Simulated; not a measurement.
Results of a calculation; reference values are marked as such.
Question: These are the eigenvalues of the occupied orbitals of an atom or ion with whole-number occupations (eV). Code: a radial shooting solver on a logarithmic mesh with Libxc functionals. Model: Dirac Kohn-Sham, PBE, spin-unpolarised, spherical densities, finite nucleus; Fermi nuclear charge, rms radius of each element as measured or else 0.836 A^(1/3) + 0.57 fm.

1s1/2: -103952.5
2s1/2: -19128.47
2p1/2: -18433.69
2p3/2: -15358.67
3s1/2: -4782.930
3p1/2: -4464.389
3p3/2: -3764.444
3d3/2: -3246.573
3d5/2: -3101.399
4s1/2: -1212.014
4p1/2: -1069.930
4p3/2: -891.7229
4d3/2: -661.6703
4d5/2: -628.5552
4f5/2: -327.4557
4f7/2: -319.2193
5s1/2: -292.1791
5p1/2: -239.2173
5p3/2: -200.0112
5d3/2: -122.7085
5d5/2: -117.0710
6s1/2: -81.9727
6p1/2: -66.5504
6p3/2: -59.3177

Which element is it, and in what charge state? The configuration may be excited.

Answer: Z = 88, radium, charge +5: Ra5+ in [Hg] 6p(1/2: 1, 3/2: 2). The list shows which subshells hold electrons but not how many an open one holds; the 1s level, -3820.2 hartree, gives Z - s = 87.4 by -(Z - s)^2/2, which with screening and relativity narrows Z to a few neighbours, and the depths of the outer levels then fix element, charge and occupations together.

The run behind this took 0.12 s of wall time on one thread (processor not recorded).
